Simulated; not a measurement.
**Errors in the atomisation enthalpy at 298 K**

10 molecules; the atomisation enthalpy at 298 K in kJ/mol, computed less measured. Shapes, held fixed at every level: PBE0-D4/def2-TZVP. Flexible molecules stand in one conformer, not always the lowest. Thermal terms are harmonic and unscaled (PBE0-D4/def2-TZVP); the spin-orbit lowering of the free atoms is taken from their spectra. Programs: an electronic-structure code. Measured values: Active Thermochemical Tables, CRC Handbook of Chemistry and Physics, NIST-JANAF tables.

Levels: A = r2SCAN-D4/def2-TZVPP; B = B3LYP-D4/def2-TZVPP; C = r2SCAN0-D4/def2-TZVPP; D = CCSD/def2-TZVPP.

```csv
molecule,from tabulated heats,A,B,C,D
SO2 (sulfur dioxide),1072,+2,-36,-92,-137
AsBr3 (arsenous tribromide),768,+21,-6,-25,-108
AsH3 (arsine),890,-11,+7,-24,-38
S2F2 (SMILES FSSF),1049,+13,-28,-77,-159
NF3 (nitrogen trifluoride),843,+30,+9,-84,-119
CH2BrCl (bromochloromethane),1431,+7,-16,-21,-77
SClO2F (SMILES O=S(=O)(F)Cl),1533,+36,-51,-81,-187
SO2F2 (sulfuryl fluoride),1693,+30,-53,-91,-176
C2H4 (ethylene),2253,-5,+4,-30,-82
C4H10S (1-butanethiol),5412,+8,-4,-38,-194
```

**Question.** Sum up the errors.

**Answer.** 
```json
{"level": "r2SCAN-D4/def2-TZVPP", "kind": "meta-GGA", "mean error": "+13.1", "mean absolute error": "16.3", "worst case": "SClO2F"}
{"level": "B3LYP-D4/def2-TZVPP", "kind": "global hybrid", "mean error": "-17.4", "mean absolute error": "21.4", "worst case": "SO2F2"}
{"level": "r2SCAN0-D4/def2-TZVPP", "kind": "global hybrid", "mean error": "-56.3", "mean absolute error": "56.3", "worst case": "SO2"}
{"level": "CCSD/def2-TZVPP", "kind": "coupled cluster or CI", "mean error": "-127.7", "mean absolute error": "127.7", "worst case": "C4H10S"}
```

On this set r2SCAN-D4/def2-TZVPP has the smallest mean absolute error and CCSD/def2-TZVPP the largest. r2SCAN-D4/def2-TZVPP is too high in 8 of 10; B3LYP-D4/def2-TZVPP is too low in 7 of 10; r2SCAN0-D4/def2-TZVPP is too low in 10 of 10; CCSD/def2-TZVPP is too low in 10 of 10. The heats of AsBr3, SO2F2 come from older tables and can be uncertain by 10 kJ/mol or more. The molecules' own spin-orbit binding is left out, so errors for heavy halides read too negative. Heats of the atoms come from ATcT where it has them. The tabulated values of S2F2, SClO2F are in doubt (older tables, estimates, or at odds with other calculations) and kept here. Over the 8 molecules whose values aren't doubted the mean absolute errors are A 14.2; B 16.9; C 50.6; D 116.4. Correlated wave functions converge slowly with the basis. CCSD also lacks the triples, which bind further. Relativity is left out for As, Br. Outer-core shells of As, Br are correlated, in sets that cover them unevenly. The set is small.

Run times: 50 timed runs behind this (inputs of 3 to 15 atoms) took 0.45 s to 18 min of wall time each (median 3.4 s), on 2 to 4 threads of various AMD EPYC and Arm Neoverse processors (where recorded). Among them: B3LYP-D4/def2-TZVPP single point (10 runs), 0.45 to 9 s each; r2SCAN0-D4/def2-TZVPP single point (10 runs), 0.55 to 12 s each; r2SCAN-D4/def2-TZVPP single point (10 runs), 0.65 to 9.5 s each; PBE0-D4/def2-TZVP vibrational analysis (10 runs), 4.7 s to 4.7 min each. Launch command of the longest: `dft run in.yaml --threads 4 --pin off --events-out ev --progress --plain --max-ram 10444MiB`. Each time covers all that its run computed. Some hosts were shared with other jobs. The program was a development build.
